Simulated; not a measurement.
HS$_{2}$ (SMILES [S]S), doublet, at a GFN2-xTB geometry.

The input:
Input:
```yaml
crystal:
  periodic: [false, false, false]
  atoms:
    - {symbol: S, position_ang: [0.91761441, -0.43745205, -0.02333694]}
    - {symbol: S, position_ang: [-0.81324120, 0.47362990, 0.02112633]}
    - {symbol: H, position_ang: [-1.66997130, -0.57884553, 0.03536987]}
basis:
  gaussian:
    orbitals: 6-31G
hamiltonian:
  xc: hf
correlation: {active_space: {window: {electrons: 7, orbitals: 5}}}
magnetization: {spin_polarized: false, initial_magnetization: 1}
```

Predict the number of basis functions from the program with CASSCF(7,5)/6-31G.

28

Estimate the total energy that CASSCF(7,5)/6-31G returns for this input.

-795.5298 Eh
